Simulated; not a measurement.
A set of 12 reactions (group exchange), with CCSD(T)/CBS values in kJ/mol:

```
                                                                       reaction      ΔE
                            `B[SiH2]C#N` + `CSC(O)O` → `BSC(O)O` + `C[SiH2]C#N`  -171.2
                      `OC(O)=NP` + `[AlH2][SiH3]` → `[AlH2][SiH2]P` + `N=C(O)O`   -36.5
                                 `BCCI` + `F[SiH](F)F` → `B[Si](F)(F)F` + `CCI`    28.1
 `C[CH](C)[InH][CH](C)C` + `C1C[SiH2]1` → `CC1C[SiH2]1` + `C[CH2][InH][CH](C)C`    -4.2
                                        `BCC(=N)N` + `CBN` → `BBN` + `CCC(=N)N`    69.8
                    `[F][InH][Cl]` + `C=CC(F)S` → `C=[CH][In]([F])[Cl]` + `FCS`   -11.2
            `C=COCCCC` + `[CH3][Al]([F])[F]` → `C=C[CH2][Al]([F])[F]` + `CCCCO`    -0.1
                                  `NCCCF` + `CB[SiH3]` → `CB([SiH3])CF` + `CCN`   -36.8
           `[F][Sn]([Cl])([Cl])[Br]` + `C#N` → `N#[C][Sn]([F])([Cl])[Cl]` + HBr    96.4
                  `C=C=C(O)[SiH2]O` + `F[SiH3]` → `O[SiH2][SiH3]` + `C=C=C(O)F`   228.4
`[CH3][AlH][N]([SiH3])[SiH3]` + `N=CO` → `[CH3][AlH][C](=N)O` + `[SiH3]N[SiH3]`   112.2
        `C[SiH2][NH][SnH3]` + `C1C[SiH2]1` → `[SnH3][CH]1C[SiH2]1` + `C[SiH2]N`    11.8
```

Computed with an electronic-structure code on PBE0-D4/def2-TZVP structures; ΔE is electronic, products minus reactants. CCSD(T)/CBS adds triple-zeta CCSD(T) − MP2 to the extrapolated MP2 energy (def2 sets, frozen cores). This one scheme is used for every species. Functionals use def2-TZVPP. B3LYP here is the variant with VWN-RPA as its local correlation; programs differ in this. def2 core potentials past Kr. For Br, I, In, Sn outer-core shells are correlated without core-valence functions, which leaves a few kJ/mol of doubt a bond. Scalar relativity is left out up to krypton. Each species was taken in one conformer, which may not be the lowest.

(1) Give the mean, mean absolute and largest difference (level minus CCSD(T)/CBS, kJ/mol) for: r2SCAN-D4, PBE0-D4, B3LYP-D4, ωB97M-V, PBE, PBE0, HF/def2-TZVPP, MP2/def2-TZVPP, CCSD(T)/def2-TZVPP, HF/def2-QZVPP, MP2/def2-QZVPP, SCS-MP2/def2-QZVPP, HF/CBS(def2), MP2/CBS(def2). (Best estimate.)

The largest T1 diagnostic in the set is 0.015, for `[F][InH][Cl]` (customary mark 0.02).

CCSD(T)/CBS is a level of theory with its own doubt, and the functionals carry their triple-zeta basis error, so these figures describe this set and don't rank the functionals.

Results:

(1) Computed: 
| level | mean | mean absolute | largest |
| --- | --- | --- | --- |
| r2SCAN-D4 | -1.5 | 5.4 | -21.4 |
| PBE0-D4 | -3.3 | 5.2 | -32.0 |
| B3LYP-D4 | -0.1 | 4.9 | -13.3 |
| ωB97M-V | 0.1 | 3.8 | -9.6 |
| PBE | -6.2 | 7.6 | -42.8 |
| PBE0 | -4.3 | 5.6 | -33.9 |
| HF/def2-TZVPP | 3.8 | 5.8 | 12.3 |
| MP2/def2-TZVPP | 0.8 | 4.7 | 12.2 |
| CCSD(T)/def2-TZVPP | -1.2 | 2.5 | -12.3 |
| HF/def2-QZVPP | 4.5 | 6.2 | 12.6 |
| MP2/def2-QZVPP | 1.7 | 4.5 | 17.3 |
| SCS-MP2/def2-QZVPP | 1.9 | 3.2 | 14.3 |
| HF/CBS(def2) | 4.6 | 6.2 | 12.7 |
| MP2/CBS(def2) | 2.0 | 5.0 | 19.2 |

Wall-clock times of runs on species here (2 to 22 atoms): PBE0-D4/def2-TZVPP single point (47 runs), 0.3 to 14 s each on 2 to 4 threads, plus one NVIDIA H100 GPU for 4 of the runs; B3LYP-D4/def2-TZVPP single point (47 runs), 0.35 to 12 s each on 2 to 4 threads, plus one NVIDIA H100 GPU for 4 of the runs; wB97M-V/def2-TZVPP single point (47 runs), 0.95 to 19 s each on 2 to 4 threads, plus one NVIDIA H100 GPU for 4 of the runs; CCSD(T)/def2-QZVPP single point (6 runs), 3.6 s to 9.2 min each on 2 threads, plus one NVIDIA H100 GPU for 2 of the runs; PBE0-D4/def2-TZVP relaxation (47 runs), 1.3 to 85 s each on 2 to 4 threads, plus one NVIDIA H100 GPU for 4 of the runs; PBE0-D4/def2-TZVP vibrational analysis (32 runs), 3.5 s to 3.8 min each on 2 to 4 threads. They ran on various AMD EPYC, Arm Neoverse and Intel Xeon processors (where recorded). Some hosts and some GPUs were shared, so the times are rough. The program was a development build.
